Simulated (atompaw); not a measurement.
**How hard is this einsteinium PAW (atompaw) potential?**

| Property | Result |
| --- | --- |
| Element | Es |
| Generator | atompaw 4.2.0.5 |
| Type | PAW |
| Functional | LDA (PW92) |
| Relativity | scalar-relativistic |
| Frozen core | [Xe] 4f14 5d10 |
| Valence charge | 21 |
| Reference configuration | 5f11 6s2 6p6 6d0 7s1 7p0 (charge +1) |
| Partial waves | 6s (bound): rc 2.40 bohr; 7s (bound): rc 3.00 bohr; 6p (bound): rc 1.75 bohr; 7p (bound, empty): rc 3.00 bohr; 6d (bound, empty): rc 3.00 bohr; 6d channel at 1.25 Ry: rc 3.00 bohr; 5f (bound): rc 1.15 bohr; 5f channel at 3.75 Ry: rc 1.15 bohr |
| Local potential | bessel scheme, radius 2.45 bohr |
| Core correction | smooth core density matched at 2.20 bohr |
| Augmentation charge | sinc compensation charge, radius 3.00 bohr; PAW radius 3.00 bohr; waves and projectors: custom rrkj vanderbiltortho |

The pseudo-atom Hamiltonian at the reference potential is diagonalised in spherical Bessel functions j_l(qr) that vanish at 20 bohr, with q² up to the cutoff. All-electron valence levels (Ry): 6s -4.7997, 7s -0.7183, 6p -2.3210, 7p -0.3862, 6d -0.4875, 5f -0.8451.

**Question.** How do the lowest levels (Ry) of each channel move with the cutoff, and are there ghosts?

**Answer.**

| cutoff (Ry) | s #1 | s #2 | p #1 | p #2 | p #3 | d #1 | d #2 | f #1 | f #2 | Σ f·Δε (mRy) |
| --- | --- | --- | --- | --- | --- | --- | --- | --- | --- | --- |
| 8 | -4.7930 | -0.7182 | -1.9183 | -0.3861 | -0.1232 | -0.4846 | -0.1297 | -0.0699 | 0.0200 | 10957.8 |
| 18 | -4.7996 | -0.7183 | -2.3143 | -0.3862 | -0.1233 | -0.4875 | -0.1311 | -0.0708 | 0.0176 | 8559.3 |
| 30 | -4.7997 | -0.7183 | -2.3209 | -0.3862 | -0.1233 | -0.4875 | -0.1311 | -0.0724 | 0.0129 | 8501.9 |
| 50 | -4.7997 | -0.7183 | -2.3210 | -0.3862 | -0.1233 | -0.4876 | -0.1311 | -0.2301 | -0.0620 | 6765.5 |
| 80 | -4.7997 | -0.7183 | -2.3211 | -0.3862 | -0.1233 | -0.4876 | -0.1311 | -0.8024 | -0.0678 | 470.5 |
| 120 | -4.7997 | -0.7183 | -2.3211 | -0.3862 | -0.1233 | -0.4876 | -0.1311 | -0.8430 | -0.0679 | 23.6 |
| 180 | -4.7997 | -0.7183 | -2.3211 | -0.3862 | -0.1233 | -0.4876 | -0.1311 | -0.8449 | -0.0679 | 2.5 |
| 300 | -4.7997 | -0.7183 | -2.3211 | -0.3862 | -0.1233 | -0.4876 | -0.1311 | -0.8451 | -0.0679 | 0.3 |
| 400 | -4.7997 | -0.7183 | -2.3211 | -0.3862 | -0.1233 | -0.4876 | -0.1311 | -0.8452 | -0.0679 | 0.0 |

Result: no extra level below or beside the all-electron valence levels (s, p, d, f tested); 10 mRy is reached at 160 Ry and 1 mRy at 230 Ry.

The atompaw run behind this took 12 s of wall time on one thread (processor not recorded).
